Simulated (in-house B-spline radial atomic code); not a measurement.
Configurations of the dubnium ion Db⁷⁺, with energies counted from [Rn] 5f12. Computed with a radial B-spline atomic code at the basis-set limit: Dirac-Hartree-Fock, average of configuration, Fermi nucleus of rms radius 5.95995 fm. Energies include first-order Breit, QED and recoil terms.

Occupations are held fixed; configurations that lie above the ionisation limit could autoionise.

```
                  configuration  E - E(ref) (eV)  highest orbital  its <r> (bohr)
[Xe] 4f14 5d10 5f12 6s2 6p5 7s1           57.095            7s1/2           2.194
                  [Rn] 5f11 7p1           64.032            7p3/2            2.67
[Xe] 4f14 5d10 5f12 6s2 6p5 7d1           87.653            7d5/2           3.276
                  [Rn] 5f11 8d1           96.735            8d5/2           5.114
                  [Rn] 5f11 7g1           108.48            7g7/2           7.244
 [Xe] 4f14 5d9 5f12 6s2 6p6 8p1           261.44            8p3/2           4.319
```

Q: Order these further configurations by energy, lowest first.
A. [Xe] 4f14 5d10 5f12 6s2 6p5 10s1
B. [Xe] 4f14 5d10 5f12 6s2 6p5 9s1
C. [Xe] 4f14 5d9 5f12 6s2 6p6 10p1
D. [Rn] 5f11 8p1
E. [Rn] 5f11 10g1

A: D (88.754 eV), B (104.72 eV), A (113.28 eV), E (118.09 eV), C (281.06 eV).

Q: How far above the reference does [Xe] 4f14 5d9 5f12 6s2 6p6 8s1 lie?

A: 254.83 eV; its least bound orbital is 8s1/2 with <r> = 3.685 bohr.

Q: How far above the reference does [Xe] 4f14 5d10 5f12 6s2 6p5 6g1 lie?

A: 109.01 eV; its least bound orbital is 6g7/2 with <r> = 5.015 bohr.

Cost: 14 timed runs behind this took 1.8 to 2.5 s of wall time each (median 2 s), on one thread (processor not recorded).
